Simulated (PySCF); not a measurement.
PySCF input (TPSS/def2-TZVPD):

```python
from pyscf import gto, scf, dft

mol = gto.M(
    atom='''
    Si   -1.17133653   -0.17343155    0.34627255
    Cl    1.28157539    0.16849737   -0.30085775
    H    -1.40914827   -1.12243005   -0.78894705
    H    -1.56461609    1.18064801   -0.16134527
    H    -2.41430589   -0.49463146    1.21705835
    ''',
    basis='def2-tzvpd',
    charge=-1,
    spin=1,
    verbose=4,
)

mf = dft.UKS(mol, xc='tpss').density_fit(auxbasis='def2-universal-jkfit')
mf.grids.level = 3
mf.conv_tol = 1e-9
mf.max_cycle = 100
mf.max_memory = 1500
mf.kernel()
if not mf.converged:
    mf = mf.newton()
    mf.kernel(mf.make_rdm1())
for _ in range(2):
    mo, _, stable, _ = mf.stability(return_status=True)
    if stable:
        break
    mf.kernel(mf.make_rdm1(mo, mf.mo_occ))
mf.analyze()
```

Output:

```
PySCF version 2.14.0

[INPUT] verbose = 4
[INPUT] num. atoms = 5
[INPUT] num. electrons = 35
[INPUT] charge = -1
[INPUT] spin (= nelec alpha-beta = 2S) = 1
[INPUT] symmetry False subgroup None
[INPUT] Mole.unit = angstrom
[INPUT] Symbol           X                Y                Z      unit          X                Y                Z       unit  Magmom
[INPUT]  1 Si    -1.171336530000  -0.173431550000   0.346272550000 AA   -2.213505241398  -0.327738130859   0.654360283955 Bohr   0.0
[INPUT]  2 Cl     1.281575390000   0.168497370000  -0.300857750000 AA    2.421826495083   0.318413882010  -0.568538749953 Bohr   0.0
[INPUT]  3 H     -1.409148270000  -1.122430050000  -0.788947050000 AA   -2.662904299205  -2.121085388482  -1.490893851284 Bohr   0.0
[INPUT]  4 H     -1.564616090000   1.180648010000  -0.161345270000 AA   -2.956695900188   2.231101388413  -0.304898371794 Bohr   0.0
[INPUT]  5 H     -2.414305890000  -0.494631460000   1.217058350000 AA   -4.562376913024  -0.934717991994   2.299906959115 Bohr   0.0

nuclear repulsion = 72.7103455479202
number of shells = 46
number of NR pGTOs = 174
number of NR cGTOs = 116
basis = def2-tzvpd
ecp = {}

******** <class 'pyscf.df.df_jk.DFUKS'> ********
method = DFUKS
initial guess = minao
damping factor = 0
level_shift factor = 0
DIIS = <class 'pyscf.scf.diis.CDIIS'>
diis_start_cycle = 1
diis_space = 8
diis_damp = 0
SCF conv_tol = 1e-09
SCF conv_tol_grad = None
SCF max_cycles = 100
direct_scf = False
number electrons alpha = 18  beta = 17
XC library pyscf.dft.libxc version 7.1.2
    S. Lehtola, C. Steigemann, M. J. T. Oliveira, and M. A. L. Marques,  SoftwareX 7, 1–5 (2018)
XC functionals = tpss
    J. Tao, J. P. Perdew, V. N. Staroverov, and G. E. Scuseria,  Phys. Rev. Lett. 91, 146401 (2003)
    J. P. Perdew, J. Tao, V. N. Staroverov, and G. E. Scuseria,  J. Chem. Phys. 120, 6898 (2004)
    J. Tao, J. P. Perdew, V. N. Staroverov, and G. E. Scuseria,  Phys. Rev. Lett. 91, 146401 (2003)
    J. P. Perdew, J. Tao, V. N. Staroverov, and G. E. Scuseria,  J. Chem. Phys. 120, 6898 (2004)
radial grids:
    Treutler-Ahlrichs [JCP 102, 346 (1995); DOI:10.1063/1.469408] (M4) radial grids

becke partition: Becke, JCP 88, 2547 (1988); DOI:10.1063/1.454033
pruning grids: <function nwchem_prune>
grids dens level: 3
symmetrized grids: False
atomic radii adjust function: <function treutler_atomic_radii_adjust>
small_rho_cutoff = 0
Set gradient conv threshold to 3.16228e-05
tot grids = 67488
init E= -751.277189806659
  alpha nocc = 18  HOMO = -0.165310231375909  LUMO = -0.0151216472401901
  beta  nocc = 17  HOMO = -0.3232068658389  LUMO = -0.165310231375909

WARN: HOMO -0.165310231375909 >= LUMO -0.165310231375909
[...]
  beta  nocc = 17  HOMO = -0.0523575213610081  LUMO = 0.0849964069513405
  HOMO = 0.0305797081448  LUMO = 0.0849964069513  gap/eV = 1.48075
Extra cycle  E= -751.598749849315  delta_E= 8.53e-12  |g|= 1.02e-05  |ddm|= 2.21e-05
converged SCF energy = -751.598749849315  <S^2> = 0.75402322  2S+1 = 2.0040192
uhf_internal: lowest eigs of H = [0.35346039 0.36310566 0.37470672]
<class 'pyscf.df.df_jk.DFUKS'> wavefunction is stable in the internal stability analysis
**** SCF Summaries ****
Total Energy =                        -751.598749849315368
Nuclear Repulsion Energy =              72.710345547920156
One-electron Energy =                -1191.164253347426666
Two-electron Energy =                  366.855157950191199
Two-electron Coulomb Energy =          417.355141421122653
DFT Exchange-Correlation Energy =      -50.499983470931468
HOMO-LUMO gap [eV] =                     1.480753797157902
**** MO energy ****
                             alpha | beta                alpha | beta
MO #1   energy= -100.74060960812   | -100.739251028007  occ= 1 | 1
MO #2   energy= -65.4892999417023  | -65.4866726105581  occ= 1 | 1
MO #3   energy= -8.99026424846803  | -8.98913937263741  occ= 1 | 1
MO #4   energy= -6.76631517796057  | -6.76313690627414  occ= 1 | 1
MO #5   energy= -6.76185237127187  | -6.76089873324497  occ= 1 | 1
MO #6   energy= -6.76168517154956  | -6.7608931173564   occ= 1 | 1
MO #7   energy= -4.92225133818327  | -4.91926201598423  occ= 1 | 1
MO #8   energy= -3.29830397571095  | -3.29431469058944  occ= 1 | 1
MO #9   energy= -3.29590110099242  | -3.29293386055929  occ= 1 | 1
MO #10  energy= -3.29550450255832  | -3.29132966097789  occ= 1 | 1
MO #11  energy= -0.502091981887357 | -0.495014985631673 occ= 1 | 1
MO #12  energy= -0.29788282882652  | -0.284559831428876 occ= 1 | 1
MO #13  energy= -0.134428841363423 | -0.130771897720239 occ= 1 | 1
MO #14  energy= -0.130109320911261 | -0.120647027165315 occ= 1 | 1
MO #15  energy= -0.0958778378269507 | -0.0791235753651094 occ= 1 | 1
MO #16  energy= -0.0562676009205962 | -0.0530540746383926 occ= 1 | 1
MO #17  energy= -0.0548317345763568 | -0.0523575213610081 occ= 1 | 1
MO #18  energy= 0.0305797081448347 | 0.0849964069513405 occ= 1 | 0
MO #19  energy= 0.135138881997804  | 0.139692366167965  occ= 0 | 0
MO #20  energy= 0.15636039826287   | 0.162257558524471  occ= 0 | 0
MO #21  energy= 0.164337019521191  | 0.170717897803659  occ= 0 | 0
MO #22  energy= 0.174824501627558  | 0.17811819886245   occ= 0 | 0
MO #23  energy= 0.177594285908882  | 0.190473841381737  occ= 0 | 0
MO #24  energy= 0.204043923136299  | 0.210070655098837  occ= 0 | 0
MO #25  energy= 0.208334612182851  | 0.215197602493122  occ= 0 | 0
MO #26  energy= 0.212925969592089  | 0.221017886433753  occ= 0 | 0
MO #27  energy= 0.218200947639323  | 0.224804505311359  occ= 0 | 0
MO #28  energy= 0.255607197072283  | 0.264857931676617  occ= 0 | 0
MO #29  energy= 0.266479448022348  | 0.272718134833997  occ= 0 | 0
MO #30  energy= 0.278081276542215  | 0.284390860863139  occ= 0 | 0
MO #31  energy= 0.303386818743627  | 0.30889109074318   occ= 0 | 0
MO #32  energy= 0.30344067291803   | 0.317098725211417  occ= 0 | 0
MO #33  energy= 0.34213799016861   | 0.349241165989606  occ= 0 | 0
MO #34  energy= 0.347997633680826  | 0.351546315371296  occ= 0 | 0
MO #35  energy= 0.357648118703357  | 0.362649809271343  occ= 0 | 0
MO #36  energy= 0.36708237481767   | 0.376072384628117  occ= 0 | 0
MO #37  energy= 0.377413542625657  | 0.383922323882479  occ= 0 | 0
MO #38  energy= 0.377799919421277  | 0.388356056501347  occ= 0 | 0
MO #39  energy= 0.390112611812526  | 0.397672897166968  occ= 0 | 0
MO #40  energy= 0.396327411902073  | 0.399156140377368  occ= 0 | 0
MO #41  energy= 0.422628746465384  | 0.43374921156734   occ= 0 | 0
MO #42  energy= 0.426991568958332  | 0.437616952484143  occ= 0 | 0
MO #43  energy= 0.448977328950613  | 0.454571440361814  occ= 0 | 0
MO #44  energy= 0.451848038388623  | 0.457393516777179  occ= 0 | 0
MO #45  energy= 0.479710801326041  | 0.487653426359876  occ= 0 | 0
MO #46  energy= 0.491550641898123  | 0.498259169091409  occ= 0 | 0
MO #47  energy= 0.529702103701815  | 0.537753412042502  occ= 0 | 0
MO #48  energy= 0.535419947170654  | 0.542131938256916  occ= 0 | 0
MO #49  energy= 0.559227311585903  | 0.571001338561832  occ= 0 | 0
MO #50  energy= 0.58299209477409   | 0.596096377211591  occ= 0 | 0
MO #51  energy= 0.584753964948471  | 0.596922465867132  occ= 0 | 0
MO #52  energy= 0.612701224736061  | 0.623585868379014  occ= 0 | 0
MO #53  energy= 0.620658994159976  | 0.626194665523617  occ= 0 | 0
MO #54  energy= 0.623566169959649  | 0.64244527236819   occ= 0 | 0
MO #55  energy= 0.722021675621164  | 0.725033608068157  occ= 0 | 0
MO #56  energy= 0.725613672939111  | 0.731134827098193  occ= 0 | 0
MO #57  energy= 0.761651441797074  | 0.775100074495401  occ= 0 | 0
MO #58  energy= 0.774006779694483  | 0.788109256887852  occ= 0 | 0
MO #59  energy= 0.784923453343988  | 0.788692322021637  occ= 0 | 0
MO #60  energy= 0.789131670003642  | 0.792350727036656  occ= 0 | 0
MO #61  energy= 0.806060720766787  | 0.814130667371975  occ= 0 | 0
MO #62  energy= 0.830167263084303  | 0.84257466555124   occ= 0 | 0
MO #63  energy= 0.8368680562078    | 0.847129539348716  occ= 0 | 0
MO #64  energy= 0.89778984603889   | 0.911288253361693  occ= 0 | 0
MO #65  energy= 0.938520740061431  | 0.945867106479078  occ= 0 | 0
MO #66  energy= 1.16608512630996   | 1.1809827211731    occ= 0 | 0
MO #67  energy= 1.17334560589857   | 1.18758512680904   occ= 0 | 0
MO #68  energy= 1.18507493996558   | 1.21182006847805   occ= 0 | 0
MO #69  energy= 1.19516153493004   | 1.2230188979083    occ= 0 | 0
MO #70  energy= 1.23835995284853   | 1.25481689728485   occ= 0 | 0
MO #71  energy= 1.26436816203434   | 1.2895723311743    occ= 0 | 0
MO #72  energy= 1.26869637911245   | 1.29673452324977   occ= 0 | 0
MO #73  energy= 1.30779841765824   | 1.32175235395533   occ= 0 | 0
MO #74  energy= 1.31910939072968   | 1.33419463036655   occ= 0 | 0
MO #75  energy= 1.33809208133745   | 1.35675786470856   occ= 0 | 0
MO #76  energy= 1.36121285371097   | 1.38468293031911   occ= 0 | 0
MO #77  energy= 1.39834067884144   | 1.4217616818043    occ= 0 | 0
MO #78  energy= 1.47873398176214   | 1.49716300348251   occ= 0 | 0
MO #79  energy= 1.65432828257333   | 1.67343330795419   occ= 0 | 0
MO #80  energy= 1.67935066607297   | 1.69528390842879   occ= 0 | 0
MO #81  energy= 1.72446407890468   | 1.73824357955477   occ= 0 | 0
MO #82  energy= 2.01149653943097   | 2.0293680438732    occ= 0 | 0
MO #83  energy= 2.03921975023651   | 2.05620499427185   occ= 0 | 0
MO #84  energy= 2.07292010776133   | 2.0844863879296    occ= 0 | 0
MO #85  energy= 2.10318332920598   | 2.10889728425081   occ= 0 | 0
MO #86  energy= 2.10888157728753   | 2.11426266207972   occ= 0 | 0
MO #87  energy= 2.13295309509198   | 2.14883385168399   occ= 0 | 0
MO #88  energy= 2.15066011245861   | 2.16387320723542   occ= 0 | 0
MO #89  energy= 2.16002242217781   | 2.17415288921473   occ= 0 | 0
MO #90  energy= 2.17800652921752   | 2.18645446811155   occ= 0 | 0
MO #91  energy= 2.21139998494411   | 2.22097560520367   occ= 0 | 0
MO #92  energy= 2.2145657098269    | 2.22323538412632   occ= 0 | 0
MO #93  energy= 2.29695567138448   | 2.30144250739638   occ= 0 | 0
MO #94  energy= 2.29724737649005   | 2.30215215168414   occ= 0 | 0
MO #95  energy= 2.30531720820079   | 2.31161240639642   occ= 0 | 0
MO #96  energy= 2.32748146366316   | 2.33674409856762   occ= 0 | 0
MO #97  energy= 2.3895669853733    | 2.4028047464364    occ= 0 | 0
MO #98  energy= 2.44635741109875   | 2.45495454569575   occ= 0 | 0
MO #99  energy= 2.51462350166373   | 2.52841588763003   occ= 0 | 0
MO #100 energy= 2.55221725344999   | 2.55709174554649   occ= 0 | 0
MO #101 energy= 2.55772974882785   | 2.57350341908462   occ= 0 | 0
MO #102 energy= 2.65579851075639   | 2.67130719995783   occ= 0 | 0
MO #103 energy= 2.72300583278742   | 2.74173620475545   occ= 0 | 0
MO #104 energy= 2.7348732553517    | 2.75087830139831   occ= 0 | 0
```
